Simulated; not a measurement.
Reactions of `[F][GeH2][GaH2]`.

Program: an electronic-structure code. Geometries: PBE0-D4/def2-TZVP. ΔE: electronic, gas phase. CCSD(T)/CBS is the MP2 limit (def2-TZVPP, def2-QZVPP) plus CCSD(T) − MP2 in def2-TZVPP, frozen cores. This one scheme is used for every species. DFT in def2-TZVPP. B3LYP here is the variant with VWN-RPA as its local correlation; programs differ in this. For Br, Ga, Ge outer-core shells are correlated without core-valence functions, which leaves a few kJ/mol of doubt a bond. Scalar relativity is left out up to krypton. Each species was taken in one conformer, which may not be the lowest.

```
                                                               reaction  ωB97X-V (kJ/mol)  B2PLYP (kJ/mol)  B3LYP-D4 (kJ/mol)  HF/CBS(def2) (kJ/mol)
                   `[F][GeH2][GaH2]` + H₂O → `[OH][GaH2]` + `[F][GeH3]`               -42              -44                -35                    -50
                   `[F][GeH2][GaH2]` + HBr → `[F][GeH2][Br]` + `[GaH3]`               -54              -51                -47                    -69
`[F][GeH2][GaH2]` + trimethylsilane → `C[Si](C)(C)[GaH2]` + `[F][GeH3]`                29               33                 29                     38
 `[F][GeH2][GaH2]` + `CC(C)CCl` → `[F][GeH2][CH2]Cl` + `C[CH](C)[GaH2]`                57               56                 58                     62
        `[F][GeH2][GaH2]` + `BO[SiH3]` → `BO[SiH2][GeH2][F]` + `[GaH3]`                26               33                 30                     33
  `[F][GeH2][GaH2]` + `OCC(F)(F)F` → `FC(F)(F)C[O][GaH2]` + `[F][GeH3]`               -45              -45                -41                    -51
     `[F][GeH2][GaH2]` + `[OH][GeH3]` → `[F][GeH2][O][GeH3]` + `[GaH3]`               -26              -24                -18                    -42
   `[F][GeH2][GaH2]` + `[NH2][AlH2]` → `[NH2][AlH][GaH2]` + `[F][GeH3]`                13               14                 15                     11
    `[F][GeH2][GaH2]` + `OC(F)(F)F` → `[F][GeH2][O]C(F)(F)F` + `[GaH3]`               -14               -9                 -5                    -25
```

Task: Give the CCSD(T)/CBS values in the same order. (Estimate.)

Result: Computed: -36, -48, 27, 50, 31, -44, -22, 11, -6 kJ/mol.

Largest T1 diagnostic: 0.015, for `[OH][GaH2]`.

Wall-clock times of runs on species here (2 to 16 atoms): PBE0-D4/def2-TZVPP single point (22 runs), 0.2 to 9 s each on 2 to 4 threads, plus one NVIDIA H100 GPU for one of the runs; wB97X-V/def2-TZVPP single point (22 runs), 0.5 to 15 s each on 2 to 4 threads, plus one NVIDIA H100 GPU for one of the runs; PBE0-D4/def2-TZVP relaxation (22 runs), 0.8 s to 2.6 min each on 2 to 4 threads, plus one NVIDIA H100 GPU for 2 of the runs; PBE0-D4/def2-TZVP vibrational analysis (17 runs), 0.8 s to 5 min each on 2 to 4 threads. They ran on various AMD EPYC, Arm Neoverse and Intel Xeon processors (where recorded). Some hosts and some GPUs were shared, so the times are rough. The program was a development build.
